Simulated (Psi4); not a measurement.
CH3O, charge -1, singlet, at a GFN2-xTB geometry (a state made from the parent by changing its charge) (a gas-phase anion, which may not be bound at this level), atoms displaced at random by about 0.08 Å a coordinate; PBE/def2-SVP, gradient (Psi4).

Psi4 was given this input:
```
memory 2 GB

molecule {
-1 1
  C    -0.60849633    0.03414493   -0.04211417
  O     0.64743893   -0.13939483    0.01090249
  H    -1.04881716   -0.21611888    1.10858839
  H    -0.82982397    1.10295438   -0.32473641
  H    -1.08116120   -0.74090402   -0.57785912
symmetry c1
no_reorient
no_com
}

set basis def2-svp

gradient('pbe')
print_variables()
```

What the program printed (banner, timings and long lists left out):

```
gradient() will perform analytic gradient computation.

   => Loading Basis Set <=

    Name: DEF2-SVP
    Role: ORBITAL
    Keyword: BASIS

         ---------------------------------------------------------
                                   SCF
               by Justin Turney, Rob Parrish, Andy Simmonett
                          and Daniel G. A. Smith
                              RKS Reference
         ---------------------------------------------------------

  ==> Geometry <==

    Molecular point group: c1
    Full point group: C1

    Geometry (in Angstrom), charge = -1, multiplicity = 1:

       Center              X                  Y                   Z               Mass
    ------------   -----------------  -----------------  -----------------  -----------------
         C           -0.608496330000     0.034144930000    -0.042114170000    12.000000000000
         O            0.647438930000    -0.139394830000     0.010902490000    15.994914619570
         H           -1.048817160000    -0.216118880000     1.108588390000     1.007825032230
         H           -0.829823970000     1.102954380000    -0.324736410000     1.007825032230
         H           -1.081161200000    -0.740904020000    -0.577859120000     1.007825032230

  Running in c1 symmetry.

  Rotational constants: A =      4.62049  B =      1.05803  C =      1.02871 [cm^-1]
  Rotational constants: A = 138518.70211  B =  31719.02304  C =  30839.96197 [MHz]
  Nuclear repulsion =   35.677911831020261

  Charge       = -1
  Multiplicity = 1
  Electrons    = 18
  Nalpha       = 9
  Nbeta        = 9

  ==> Algorithm <==

  SCF Algorithm Type is DF.
  DIIS enabled.
  MOM disabled.
  Fractional occupation disabled.
  Guess Type is SAD.
  Energy threshold   = 1.00e-08
  Density threshold  = 1.00e-08
  Integral threshold = 1.00e-12

  ==> Primary Basis <==

  Basis Set: DEF2-SVP
    Blend: DEF2-SVP
    Number of shells: 21
    Number of basis functions: 43
    Number of Cartesian functions: 45
    Spherical Harmonics?: true
    Max angular momentum: 2

  ==> DFT Potential <==

   => LibXC <=

    Version 7.1.2
    S. Lehtola, C. Steigemann, M. J. T. Oliveira, and M. A. L. Marques,  SoftwareX 7, 1–5 (2018) (10.1016/j.softx.2017.11.002)

   => Composite Functional: PBE <=

    PBE GGA Exchange-Correlation Functional

    J.P. Perdew et. al., Phys. Rev. Lett., 77(18), 3865-3868, 1996

    Deriv               =              1
    GGA                 =           TRUE
    Meta                =          FALSE

    Exchange Hybrid     =          FALSE
    MP2 Hybrid          =          FALSE

   => Exchange Functionals <=

    1.0000     XC_GGA_X_PBE

   => Correlation Functionals <=

    1.0000     XC_GGA_C_PBE

   => LibXC Density Thresholds  <==

    XC_GGA_C_PBE:  1.00E-12
    XC_GGA_X_PBE:  1.00E-15

   => Molecular Quadrature <=

    Radial Scheme          =       TREUTLER
    Pruning Scheme         =           NONE
    Nuclear Scheme         =       TREUTLER

    Blocking Scheme        =         OCTREE
    BS radius alpha        =              1
    Pruning alpha          =              1
    Radial Points          =             75
    Spherical Points       =            302
    Total Points           =         108950
    Total Blocks           =            871
    Max Points             =            256
    Max Functions          =             43
    Weights Tolerance      =       1.00E-15

   => Loading Basis Set <=

    Name: (DEF2-SVP AUX)
    Role: JKFIT
    Keyword: DF_BASIS_SCF

  ==> Integral Setup <==

  SCF_SUBTYPE=INCORE selected. In-core MEM_DF algorithm will be used.
  Using in-core AOs.

  ==> MemDFJK: Density-Fitted J/K Matrices <==

    J tasked:                   Yes
    K tasked:                    No
    wK tasked:                   No
    Algorithm:                 Core
    Schwarz Cutoff:           1E-12
    Mask sparsity (%):       0.0000
    Fitting Condition:        1E-10

   => Auxiliary Basis Set <=

  Basis Set: (DEF2-SVP AUX)
    Blend: DEF2-UNIVERSAL-JKFIT
    Number of shells: 68
    Number of basis functions: 206
    Number of Cartesian functions: 242
    Spherical Harmonics?: true
    Max angular momentum: 4

  Minimum eigenvalue in the overlap matrix is 1.1150410991E-02.
  Reciprocal condition number of the overlap matrix is 2.3356838287E-03.
    Using symmetric orthogonalization.

  ==> Pre-Iterations <==

  SCF Guess: Superposition of Atomic Densities via on-the-fly atomic UHF (no occupation information).

   -------------------------
    Irrep   Nso     Nmo
   -------------------------
     A         43      43
   -------------------------
    Total      43      43
   -------------------------

  ==> Iterations <==

                           Total Energy        Delta E     RMS |[F,P]|

   @DF-RKS iter SAD:  -114.50983363893263   -1.14510e+02   0.00000e+00
   @DF-RKS iter   1:  -114.36131882913891    1.48515e-01   2.22615e-02 DIIS/ADIIS
   @DF-RKS iter   2:  -110.29539959280986    4.06592e+00   5.45267e-02 DIIS/ADIIS
   @DF-RKS iter   3:  -114.67120375754227   -4.37580e+00   1.21600e-02 DIIS/ADIIS
   @DF-RKS iter   4:  -114.78424018939452   -1.13036e-01   6.94013e-03 DIIS/ADIIS
   @DF-RKS iter   5:  -114.82321631044849   -3.89761e-02   4.48448e-04 DIIS/ADIIS
   @DF-RKS iter   6:  -114.82344529493456   -2.28984e-04   7.80957e-05 DIIS
   @DF-RKS iter   7:  -114.82344954408784   -4.24915e-06   1.54658e-05 DIIS
   @DF-RKS iter   8:  -114.82344984010234   -2.96015e-07   2.51888e-06 DIIS
   @DF-RKS iter   9:  -114.82344984682754   -6.72520e-09   1.08363e-06 DIIS
   @DF-RKS iter  10:  -114.82344984808260   -1.25506e-09   1.22087e-07 DIIS
   @DF-RKS iter  11:  -114.82344984809743   -1.48219e-11   1.86838e-08 DIIS
   @DF-RKS iter  12:  -114.82344984809791   -4.83169e-13   2.85147e-09 DIIS
  Energy and wave function converged.

  ==> Post-Iterations <==

   Electrons on quadrature grid:
      Ntotal   =   18.0000020589 ; deviation = 2.059e-06

    Orbital Energies [Eh]
    ---------------------

    Doubly Occupied:

[...]
    Virtual:

[...]
      43A      3.746868

    Final Occupation by Irrep:
              A
    DOCC [     9 ]
    NA   [     9 ]
    NB   [     9 ]

  @DF-RKS Final Energy:  -114.82344984809791

   => Energetics <=

    Nuclear Repulsion Energy =             35.6779118310202605
    One-Electron Energy =                -232.3692286827715634
    Two-Electron Energy =                  97.1265100598814115
    DFT Exchange-Correlation Energy =     -15.2586430562280064
    Empirical Dispersion Energy =           0.0000000000000000
    VV10 Nonlocal Energy =                  0.0000000000000000
    Total Energy =                       -114.8234498480979084

Computation Completed

Properties will be evaluated at   0.000000,   0.000000,   0.000000 [a0]

Properties computed using the SCF density matrix

 Multipole Moments:

 ------------------------------------------------------------------------------------
     Multipole            Electronic (a.u.)      Nuclear  (a.u.)        Total (a.u.)
 ------------------------------------------------------------------------------------

 L = 1.  Multiply by 2.5417464519 to convert [e a0] to [Debye]
 Dipole X            :          2.5944492           -2.7047062           -0.1102570
 Dipole Y            :          1.5721591           -1.4444265            0.1277326
 Dipole Z            :         -0.4430003            0.0765864           -0.3664139
 Magnitude           :                                                    0.4033998

 ------------------------------------------------------------------------------------

         ------------------------------------------------------------
                                   SCF GRAD
                          Rob Parrish, Justin Turney,
                       Andy Simmonett, and Alex Sokolov
         ------------------------------------------------------------

  ==> Geometry <==

    Molecular point group: c1
    Full point group: C1

    Geometry (in Angstrom), charge = -1, multiplicity = 1:

       Center              X                  Y                   Z               Mass
    ------------   -----------------  -----------------  -----------------  -----------------
         C           -0.608496330000     0.034144930000    -0.042114170000    12.000000000000
         O            0.647438930000    -0.139394830000     0.010902490000    15.994914619570
         H           -1.048817160000    -0.216118880000     1.108588390000     1.007825032230
         H           -0.829823970000     1.102954380000    -0.324736410000     1.007825032230
         H           -1.081161200000    -0.740904020000    -0.577859120000     1.007825032230

  Nuclear repulsion =   35.677911831020261

  ==> Basis Set <==

  Basis Set: DEF2-SVP
    Blend: DEF2-SVP
    Number of shells: 21
    Number of basis functions: 43
    Number of Cartesian functions: 45
    Spherical Harmonics?: true
    Max angular momentum: 2

  ==> DFJKGrad: Density-Fitted SCF Gradients <==

    Gradient:                    1
    J tasked:                  Yes
    K tasked:                   No
    wK tasked:                  No
    Integrals threads:           1
    Schwarz Cutoff:          1E-12
    Fitting Condition:       1E-10

   => Auxiliary Basis Set <=

  Basis Set: (DEF2-SVP AUX)
    Blend: DEF2-UNIVERSAL-JKFIT
    Number of shells: 68
    Number of basis functions: 206
    Number of Cartesian functions: 242
    Spherical Harmonics?: true
    Max angular momentum: 4

  ==> DFT Potential <==

   => LibXC <=

    Version 7.1.2
    S. Lehtola, C. Steigemann, M. J. T. Oliveira, and M. A. L. Marques,  SoftwareX 7, 1–5 (2018) (10.1016/j.softx.2017.11.002)

   => Composite Functional: PBE <=

    PBE GGA Exchange-Correlation Functional

    J.P. Perdew et. al., Phys. Rev. Lett., 77(18), 3865-3868, 1996

    Deriv               =              1
    GGA                 =           TRUE
    Meta                =          FALSE

    Exchange Hybrid     =          FALSE
    MP2 Hybrid          =          FALSE

   => Exchange Functionals <=

    1.0000     XC_GGA_X_PBE

   => Correlation Functionals <=

    1.0000     XC_GGA_C_PBE

   => LibXC Density Thresholds  <==

    XC_GGA_C_PBE:  1.00E-12
    XC_GGA_X_PBE:  1.00E-15

   => Molecular Quadrature <=

    Radial Scheme          =       TREUTLER
    Pruning Scheme         =           NONE
    Nuclear Scheme         =       TREUTLER

    Blocking Scheme        =         OCTREE
    BS radius alpha        =              1
    Pruning alpha          =              1
    Radial Points          =             75
    Spherical Points       =            302
    Total Points           =         108950
    Total Blocks           =            871
    Max Points             =            256
    Max Functions          =             43
    Weights Tolerance      =       1.00E-15

  -Total Gradient:
     Atom            X                  Y                   Z
    ------   -----------------  -----------------  -----------------
       1       -0.050682547599    -0.008261488161    -0.067358791522
       2       -0.065560142664     0.006054967370     0.010386202852
       3        0.026409156929    -0.014904191055     0.008569762377
       4        0.036464491069    -0.014686442336     0.006364635953
       5        0.053364066867     0.031802673244     0.042022913204

  Variable Map:
  ----------------------------------------------------------------------------
[...]
  Array Variable Map:
  ----------------------------------------------------------------------------
[...]
[...]
```
